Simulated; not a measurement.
Born–Oppenheimer molecular dynamics of CH₉FOSi₃ (15 atoms, charge 0, multiplicity 1). It starts from a relaxed structure.

The calculation used an electronic-structure code, RKS PBE-D4/STO-3G.

| Item | Value |
| --- | --- |
| ensemble | NVT, Nosé–Hoover chain |
| time step | 0.5 fs |
| steps asked | 553 |
| set temperature | 50 K |
| thermostat | time constant 50 fs, chain length 5 |
| temperature schedule | 138 steps to 50 K, then 414 steps to 100 K |
| seed | 676566 |

First frame:

```xyz
15
Properties=species:S:1:pos:R:3
C -0.936 -1.694 0.674
Si 0.892 -1.610 0.214
Si 1.364 0.577 -0.087
Si -0.509 1.596 -0.910
O -0.857 3.186 -0.325
F -1.848 0.642 -0.559
H -1.463 -0.835 0.179
H -1.076 -1.598 1.763
H -1.401 -2.640 0.358
H 1.118 -2.335 -1.030
H 1.732 -2.228 1.234
H 1.722 1.212 1.175
H 2.483 0.800 -0.995
H -0.483 1.780 -2.365
H -0.760 3.097 0.701
```

What does the run give?

All steps were run.

| Property | Result |
| --- | --- |
| steps done | 553 |
| time covered | 276.5 fs |
| mean temperature over the second half | 66 K |
| spread of the potential energy over the second half | 2.2 meV per atom |
| mean potential energy of the second half above the start | 7.4 meV per atom |

The conserved energy stayed within 0.13 meV per atom of its start (net change 0.063 meV per atom), so the integration is sound. The schedule's set-point averaged 83 K over the second half and the system 66 K, so it lags behind the ramp. A run of 0.28 ps of so small a system gives no equilibrium averages. Limits of this set-up: minimal basis.

What happens to the structure?

The same pairs are bonded in the first frame and the last. Pairs count as bonded within 1.25 times the sum of covalent radii (0.12 Å more for H–H). Another seed would give other details.

How do temperature and energy run in time?


```
time (fs)  T (K)  potential energy less start (eV)  conserved less start (meV/atom)
      0.0     50                             0.000                             0.00
      9.0     28                             0.037                             0.02
     18.0     26                             0.044                             0.03
     27.0     19                             0.058                             0.04
     36.0     21                             0.060                             0.04
     45.0     31                             0.050                             0.02
     54.0     24                             0.067                             0.03
     63.0     35                             0.056                             0.03
     72.0     28                             0.072                             0.04
     81.0     38                             0.059                             0.04
     90.0     39                             0.062                             0.04
     99.0     43                             0.059                             0.05
    108.0     57                             0.042                             0.02
    117.0     53                             0.055                             0.02
    126.0     51                             0.064                             0.03
    135.0     45                             0.081                             0.04
    144.0     42                             0.096                             0.08
    153.0     38                             0.111                             0.08
    162.0     32                             0.128                             0.08
    171.0     44                             0.115                             0.05
    180.0     67                             0.083                             0.04
    189.0     75                             0.078                             0.04
    198.0     70                             0.094                             0.06
    207.0     58                             0.121                             0.09
    216.0     84                             0.085                             0.06
    225.0     88                             0.088                             0.05
    234.0     88                             0.097                             0.05
    243.0     89                             0.106                             0.06
    252.0     56                             0.170                             0.09
    261.0     64                             0.166                             0.08
    270.0     45                             0.210                             0.13
```

The run took 19 min on 1 thread of Intel(R) Xeon(R) Platinum 8488C (Sapphire Rapids), on a shared host, peak memory 0.11 GiB.
